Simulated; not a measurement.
A set of 12 reactions (group exchange), with CCSD(T)/CBS values in kJ/mol:

```json
{"reaction": "`CS[SiH2][SeH]` + `N[SiH2][SiH3]` → `N[SiH]([SiH3])[SeH]` + `CS[SiH3]`", "ΔE": "-3.7"}
{"reaction": "`[SeH]C1=NCO1` + `[F][InH2]` → `[F][InH][SeH]` + `C1=NCO1`", "ΔE": "-150.4"}
{"reaction": "`NB[SeH]` + `C#CN[SiH3]` → `[SiH3]NB[SeH]` + `C#CN`", "ΔE": "7.0"}
{"reaction": "`[NH2][AlH][SeH]` + `NBO` → `NB(O)[SeH]` + `[NH2][AlH2]`", "ΔE": "84.4"}
{"reaction": "`C[O][Zn][O][SiH3]` + `CC(F)[SiH3]` → `CC(F)[SiH2][SiH3]` + `C[O][Zn][OH]`", "ΔE": "104.5"}
{"reaction": "`[CH3][AlH][O][SiH2]O` + `C=CBr` → `C=[C](Br)[AlH][CH3]` + `O[SiH2]O`", "ΔE": "144.6"}
{"reaction": "`N=C=C[SiH2][GeH3]` + `CSCF` → `CS[SiH2][GeH3]` + `N=C=CCF`", "ΔE": "-29.7"}
{"reaction": "`C[SiH2][SiH]([AlH2])Cl` + `S[CH2][GeH3]` → `[AlH2][CH](S)[GeH3]` + `C[SiH2][SiH2]Cl`", "ΔE": "-6.5"}
{"reaction": "`C/C=C\\C` + `C#N` → `C/C=C\\C#N` + CH₄", "ΔE": "-48.7"}
{"reaction": "`CS[SiH2][SeH]` + CH₃OH → `OC[SiH2][SeH]` + CH₃SH", "ΔE": "79.4"}
{"reaction": "`CS[SiH2][SeH]` + `[NH]1[AlH][SiH2]1` → `[SeH][SiH]1[NH][AlH]1` + `CS[SiH3]`", "ΔE": "-10.1"}
{"reaction": "`CS[SiH2][SeH]` + `C/C=C(\\F)CS` → `SC[SiH2][SeH]` + `C/C=C(\\F)SC`", "ΔE": "76.1"}
```

Isolated molecules relaxed with PBE0-D4/def2-TZVP; ΔE leaves out vibrations. CCSD(T)/CBS adds triple-zeta CCSD(T) − MP2 to the extrapolated MP2 energy (def2 sets, frozen cores). This one scheme is used for every species. Double bonds are as drawn, so ΔE can hold a change between cis and trans. Functionals use def2-TZVPP. B3LYP here is the variant with VWN-RPA as its local correlation; programs differ in this. def2 core potentials past Kr. For Br, Ge, In, Se outer-core shells are correlated without core-valence functions, which leaves a few kJ/mol of doubt a bond. Scalar relativity is left out up to krypton. One conformer a species, not always the lowest.

Q: Give the mean, mean absolute and largest difference (level minus CCSD(T)/CBS, kJ/mol) for: PBE-D4, r2SCAN-D4, PBE0-D4, B3LYP-D4, ωB97X-V, B2PLYP, PBE0, B3LYP, SCS-MP2/def2-TZVPP, CCSD(T)/def2-TZVPP, HF/def2-QZVPP, SCS-MP2/def2-QZVPP, HF/CBS(def2), MP2/CBS(def2). (Best estimate.)

A: The calculation gave: 
```json
{"level": "PBE-D4", "mean": "-2.1", "mean absolute": "8.0", "largest": "-30.4"}
{"level": "r2SCAN-D4", "mean": "-0.1", "mean absolute": "4.2", "largest": "-15.0"}
{"level": "PBE0-D4", "mean": "-1.0", "mean absolute": "4.8", "largest": "-18.5"}
{"level": "B3LYP-D4", "mean": "0.3", "mean absolute": "3.4", "largest": "-10.4"}
{"level": "ωB97X-V", "mean": "0.2", "mean absolute": "2.8", "largest": "10.2"}
{"level": "B2PLYP", "mean": "1.0", "mean absolute": "3.4", "largest": "-7.8"}
{"level": "PBE0", "mean": "-0.7", "mean absolute": "4.6", "largest": "-16.4"}
{"level": "B3LYP", "mean": "0.8", "mean absolute": "4.4", "largest": "-11.2"}
{"level": "SCS-MP2/def2-TZVPP", "mean": "1.5", "mean absolute": "3.7", "largest": "14.2"}
{"level": "CCSD(T)/def2-TZVPP", "mean": "0.3", "mean absolute": "1.9", "largest": "8.2"}
{"level": "HF/def2-QZVPP", "mean": "4.0", "mean absolute": "8.7", "largest": "37.6"}
{"level": "SCS-MP2/def2-QZVPP", "mean": "1.5", "mean absolute": "3.2", "largest": "13.9"}
{"level": "HF/CBS(def2)", "mean": "4.0", "mean absolute": "8.7", "largest": "37.9"}
{"level": "MP2/CBS(def2)", "mean": "0.5", "mean absolute": "2.6", "largest": "-8.7"}
```

The largest T1 diagnostic in the set is 0.017, for `C[O][Zn][OH]` (customary mark 0.02).

CCSD(T)/CBS is a level of theory with its own doubt, and the functionals carry their triple-zeta basis error, so these figures describe this set and don't rank the functionals.

Wall times of runs on species here (3 to 14 atoms): PBE-D4/def2-TZVPP single point (44 runs), 0.3 to 6.5 s each on 2 to 4 threads, plus one NVIDIA H100 GPU for 3 of the runs; B3LYP-D4/def2-TZVPP single point (44 runs), 0.35 to 15 s each on 2 to 4 threads, plus one NVIDIA H100 GPU for 3 of the runs; wB97X-V/def2-TZVPP single point (44 runs), 0.75 to 23 s each on 2 to 4 threads, plus one NVIDIA H100 GPU for 3 of the runs; MP2/def2-QZVPP single point (30 runs), 3.4 to 61 s each on 2 to 4 threads, plus one NVIDIA H100 GPU for 2 of the runs; PBE0-D4/def2-TZVP relaxation (44 runs), 0.85 s to 2.6 min each on 2 to 4 threads, plus one NVIDIA H100 GPU for 3 of the runs; PBE0-D4/def2-TZVP vibrational analysis (33 runs), 1.7 s to 7.8 min each on 2 to 4 threads, plus one NVIDIA H100 GPU for one of the runs. They ran on various AMD EPYC, Arm Neoverse and Intel Xeon processors (where recorded). Some hosts and some GPUs were shared, and the program was a development build.
